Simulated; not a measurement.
The radon ion Rn70+, configuration [Ne] 3s2 3p4. Calculated with a radial shooting solver on a logarithmic mesh with Libxc functionals: scalar-relativistic Kohn-Sham, PBE, spin-polarised, spherical densities, point nucleus; open shells are filled with parallel spins first (spin-orbit coupling, left out, can overturn this in heavy ions).

Local quantities along the radius. ELF = 1/(1 + alpha^2) is the electron localisation function; alpha = (tau - tau_W)/tau_unif compares the Pauli kinetic energy density with that of the uniform gas (summed over spins); s = |grad rho|/(2 (3 pi^2)^(1/3) rho^(4/3)) is the reduced gradient. tau is taken from the large components.

r (bohr)    ELF    alpha       s
0.001237  1.000  0.02171  0.8392
0.001373  0.999  0.02275  0.8021
0.001535  0.999  0.02405  0.7668
0.001703  0.999  0.02547  0.7380
0.00189   0.999  0.02713  0.7130
0.002114  0.999  0.02925  0.6899
0.002346  0.999  0.03160  0.6719
0.002624  0.999  0.03463  0.6560
0.002911  0.999  0.03803  0.6444
0.00323   0.998  0.04215  0.6358
0.003613  0.998  0.04762  0.6298
0.004009  0.997  0.05394  0.6272
0.004485  0.996  0.06251  0.6277
0.004976  0.995  0.07265  0.6311
0.005521  0.993  0.08561  0.6375
0.006176  0.989   0.1039  0.6477
0.006853  0.984   0.1264  0.6600
0.007665  0.975   0.1590  0.6762
0.008505  0.961   0.2002  0.6935
0.009437  0.938   0.2562  0.7121
0.01056   0.897   0.3395  0.7317
0.01171   0.834   0.4456  0.7466
0.0131    0.736   0.5992  0.7544
0.01454   0.620   0.7822  0.7479
0.01613   0.502   0.9958  0.7214
0.01804   0.399    1.226  0.6650
0.02002   0.343    1.384  0.5875
0.02221   0.328    1.431  0.4961
0.02484   0.359    1.336  0.4024
0.02757   0.429    1.153  0.3383
0.03083   0.537   0.9280  0.3046
0.03421   0.644   0.7438  0.3058
0.03796   0.732   0.6044  0.3330
0.04246   0.796   0.5056  0.3850
0.04712   0.827   0.4573  0.4507
0.0527    0.830   0.4520  0.5382
0.05848   0.798   0.5033  0.6334
0.06489   0.707   0.6438  0.7357
0.07258   0.514   0.9731  0.8302
0.08053   0.306    1.508  0.8529
0.09007   0.182    2.120  0.7403
0.09995   0.176    2.162  0.5340
0.1109    0.279    1.608  0.3693
0.124     0.519   0.9623  0.3368
0.1376    0.732   0.6053  0.4177
0.154     0.845   0.4288  0.5778
0.1708    0.878   0.3732  0.7819
0.1895    0.873   0.3809   1.054
0.212     0.831   0.4517   1.467
0.2352    0.737   0.5971   2.035
0.2631    0.546   0.9113   2.995
0.292     0.304    1.514   4.469
0.324     0.111    2.829   6.992
0.3624    0.024    6.387   12.04
0.4021    0.004    15.71   21.29
0.4497    0.000    49.03   42.58
0.499     0.000    167.8   88.02

On this mesh the ELF has minima near r = 0.022, 0.100 bohr, which separate the shells, and maxima near 0.053 (0.83), 0.17 (0.88).

Run time: the calculation behind this needed 0.19 s of wall time on one thread of Arm Neoverse N1. The host was shared with other jobs, which can slow a run.
